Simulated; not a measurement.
Stepwise reaction of `[CH3][InH][CH3]` with methanol, as a gas-phase model of exchange steps in deposition or etching. ΔE in kJ/mol.

Calculated with an electronic-structure code (gas phase, PBE0-D4/def2-TZVP geometries, no zero-point term in ΔE). CBS: MP2 limit from def2 TZ/QZ plus the TZ coupled-cluster correction, frozen cores. This one scheme is used for every species. Functionals use def2-TZVPP. B3LYP here is the variant with VWN-RPA as its local correlation; programs differ in this. def2 core potentials past Kr. For In outer-core shells are correlated without core-valence functions, which leaves a few kJ/mol of doubt a bond. One conformer a species, not always the lowest.

| step | reaction | PBE-D4 | B3LYP-D4 | ωB97M-V | CCSD(T)/CBS |
| --- | --- | --- | --- | --- | --- |
| 2 | `C[O][InH][CH3]` + CH₃OH → `C[O][InH][O]C` + CH₄ | -45.5 | -50.3 | -44.3 | -48.8 |

Give the row of step 1, `[CH3][InH][CH3]` + CH₃OH → `C[O][InH][CH3]` + CH₄. (Estimate.)

The calculation gave: 
| step | reaction | PBE-D4 | B3LYP-D4 | ωB97M-V | CCSD(T)/CBS |
| --- | --- | --- | --- | --- | --- |
| 1 | `[CH3][InH][CH3]` + CH₃OH → `C[O][InH][CH3]` + CH₄ | -70.6 | -74.1 | -65.7 | -70.2 |

By hand: ΔE of the 2 steps together at CCSD(T)/CBS.

(-70.2) + (-48.8) = -119.0 kJ/mol, or -59.5 kJ/mol a step.

In ΔE each step is higher than the one before. All are downhill at CCSD(T)/CBS. PBE-D4 differs from CCSD(T)/CBS by -0.4 to 3.3 kJ/mol a step. Isolated molecules leave out the surface, adducts and barriers. Largest T1 diagnostic: 0.017.

Wall times of runs on species here (5 to 12 atoms): PBE-D4/def2-TZVPP single point (5 runs), 0.3 to 3.1 s each; B3LYP-D4/def2-TZVPP single point (5 runs), 0.4 to 6 s each; PBE0-D4/def2-TZVP relaxation (5 runs), 0.85 s to 2.6 min each; PBE0-D4/def2-TZVP vibrational analysis (5 runs), 1.7 s to 3.9 min each. They ran on 2 to 4 threads of Arm Neoverse V1 or Arm Neoverse V2 (where recorded). Some hosts were shared, so the times are rough. The program was a development build.
